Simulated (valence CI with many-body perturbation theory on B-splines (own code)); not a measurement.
Level structure of Th L

Computed by valence CI with perturbative core correlation (CI+MBPT): five valence electrons over a frozen Dirac-Fock core [Kr], a basis of 7 s, 7 p, 8 d, 6 f, 4 g, 1 h functions for each j, with the one-electron correlation potential Σ1, the two-electron term Σ2, the three-electron term Σ3, Breit, model QED; selected CI, second order for the rest, scaled by the run's own slope (own B-spline code, finite nucleus).

The last digits are not significant, and no measured levels were compared; by estimate large intervals hold to a few tenths of a per cent, small ones and those within an open d or f shell to about a per cent. Among the levels kept, up to 380 cm⁻¹ of a level comes from second order outside the variational space, and about a tenth of that is noise between levels of different J, which matters for small intervals. Only levels of the ground parity were solved; by the run's estimate the other parity begins above the list, which can be wrong where configurations are misplaced.

Levels 1 to 33 of 33, with energies above the lowest level, (4d3/2^4 4d5/2) J=5/2. "Leading %" is the weight of the configuration and term that name the level; weights of strongly mixed levels are sums over their largest components and can fall short, so below about 35 % the name and the second component can differ from the true leading terms, or belong to a minority configuration. In the jj column 3d3/2^4 stands for four electrons in 3d with j = 3/2. Lifetimes count E1, E2, E3, M1 and M2 decay at the calculated energies, and are blank where another channel may lead or the interval is too uncertain; long ones can be off by a factor of two.

| No. | Configuration | Term | J | E (cm⁻¹) | Leading % | g | Second component | Lifetime | Leading jj |
| --- | --- | --- | --- | --- | --- | --- | --- | --- | --- |
| 1 | 4d5 | 2D | 5/2 | 0 | 27 | 1.251 | 23 % 4d5 4P |  | 4d3/2^4 4d5/2 (98 %) |
| 2 | 4d5 | 6S | 5/2 | 355230 | 32 | 1.330 | 22 % 4d5 2F | 721 ns | 4d3/2^3 4d5/2^2 (97 %) |
| 3 | 4d5 | 4G | 7/2 | 402890 | 30 | 1.170 | 25 % 4d5 2F | 1.57 μs | 4d3/2^3 4d5/2^2 (99 %) |
| 4 | 4d5 | 4D | 3/2 | 409790 | 38 | 1.132 | 26 % 4d5 4P | 739 ns | 4d3/2^3 4d5/2^2 (99 %) |
| 5 | 4d5 | 2H | 11/2 | 412940 | 46 | 1.096 | 29 % 4d5 4G |  | 4d3/2^3 4d5/2^2 (99 %) |
| 6 | 4d5 | 2G | 9/2 | 432890 | 35 | 1.132 | 23 % 4d5 4G | 1.23 ms | 4d3/2^3 4d5/2^2 (99 %) |
| 7 | 4d5 | 2D | 5/2 | 447940 | 38 | 1.125 | 23 % 4d5 4D | 42.6 μs | 4d3/2^3 4d5/2^2 (98 %) |
| 8 | 4d5 | 4P | 1/2 | 464360 | 36 | 1.740 | 35 % 4d5 2S | 213 μs | 4d3/2^3 4d5/2^2 (96 %) |
| 9 | 4d5 | 2F | 7/2 | 464680 | 40 | 1.063 | 36 % 4d5 2G | 34.3 μs | 4d3/2^3 4d5/2^2 (99 %) |
| 10 | 4d5 | 2D | 3/2 | 538860 | 65 | 0.804 | 17 % 4d5 4F | 9.74 μs | 4d3/2^3 4d5/2^2 (96 %) |
| 11 | 4d5 | 6S | 5/2 | 752840 | 38 | 1.334 | 26 % 4d5 2D | 369 ns | 4d3/2^2 4d5/2^3 (96 %) |
| 12 | 4d5 | 4D | 7/2 | 790520 | 52 | 1.212 | 42 % 4d5 4G | 642 ns | 4d3/2^2 4d5/2^3 (99 %) |
| 13 | 4d5 | 4G | 11/2 | 796530 | 51 | 1.095 | 49 % 4d5 2I | 956 ns | 4d3/2^2 4d5/2^3 (99 %) |
| 14 | 4d5 | 4G | 9/2 | 802600 | 64 | 1.144 | 34 % 4d5 2G | 958 ns | 4d3/2^2 4d5/2^3 (99 %) |
| 15 | 4d5 | 4D | 1/2 | 818570 | 79 | 0.428 | 18 % 4d5 2S | 513 ns | 4d3/2^2 4d5/2^3 (99 %) |
| 16 | 4d5 | 2I | 13/2 | 821220 | 100 | 1.070 |  |  | 4d3/2^2 4d5/2^3 (100 %) |
| 17 | 4d5 | 4P | 3/2 | 827240 | 54 | 1.163 | 35 % 4d5 4F | 389 ns | 4d3/2^2 4d5/2^3 (98 %) |
| 18 | 4d5 | 2F | 5/2 | 830520 | 42 | 1.020 | 33 % 4d5 4D | 687 ns | 4d3/2^2 4d5/2^3 (98 %) |
| 19 | 4d5 | 2H | 9/2 | 855920 | 52 | 1.105 | 47 % 4d5 4F | 608 ns | 4d3/2^2 4d5/2^3 (100 %) |
| 20 | 4d5 | 2G | 7/2 | 864200 | 61 | 0.985 | 35 % 4d5 2F | 1.93 μs | 4d3/2^2 4d5/2^3 (99 %) |
| 21 | 4d5 | 4F | 5/2 | 870030 | 65 | 1.053 | 26 % 4d5 2D | 563 ns | 4d3/2^2 4d5/2^3 (99 %) |
| 22 | 4d5 | 2D | 3/2 | 870690 | 82 | 0.865 | 17 % 4d5 4D | 1.46 μs | 4d3/2^2 4d5/2^3 (96 %) |
| 23 | 4d5 | 4P | 1/2 | 896290 | 49 | 1.745 | 43 % 4d5 2P | 792 ns | 4d3/2^2 4d5/2^3 (93 %) |
| 24 | 4d5 | 2G | 7/2 | 900050 | 48 | 1.031 | 32 % 4d5 2F | 1.14 μs | 4d3/2^2 4d5/2^3 (98 %) |
| 25 | 4d5 | 2G | 9/2 | 934780 | 81 | 1.104 | 10 % 4d5 2H | 2.09 μs | 4d3/2^2 4d5/2^3 (99 %) |
| 26 | 4d5 | 2P | 3/2 | 990880 | 74 | 1.182 | 23 % 4d5 2D | 2.01 μs | 4d3/2^2 4d5/2^3 (98 %) |
| 27 | 4d5 | 2D | 5/2 | 1010500 | 81 | 1.179 | 9 % 4d5 2F | 1.24 μs | 4d3/2^2 4d5/2^3 (97 %) |
| 28 | 4d5 | 4P | 5/2 | 1196800 | 33 | 1.256 | 25 % 4d5 2F | 250 ns | 4d3/2 4d5/2^4 (98 %) |
| 29 | 4d5 | 2F | 7/2 | 1236200 | 28 | 1.183 | 26 % 4d5 4F | 363 ns | 4d3/2 4d5/2^4 (99 %) |
| 30 | 4d5 | 4D | 3/2 | 1246400 | 32 | 1.017 | 28 % 4d5 2D | 293 ns | 4d3/2 4d5/2^4 (99 %) |
| 31 | 4d5 | 2H | 11/2 | 1246900 | 53 | 1.075 | 27 % 4d5 2I | 469 ns | 4d3/2 4d5/2^4 (99 %) |
| 32 | 4d5 | 2G | 9/2 | 1271400 | 49 | 1.118 | 20 % 4d5 4F | 510 ns | 4d3/2 4d5/2^4 (98 %) |
| 33 | 4d5 | 2D | 5/2 | 1289100 | 56 | 1.110 | 23 % 4d5 2F | 466 ns | 4d3/2 4d5/2^4 (97 %) |

The ionisation energy to 4d4 3P_0 of the next ion comes out as 2739.1 eV (NIST: 2737 ± 4 eV (theoretical)). All 33 levels together are meant to be complete up to 1296700 cm⁻¹.

Time and hardware: the run behind this took 1.9 min on one thread of Arm Neoverse V1. The host was shared with other jobs.
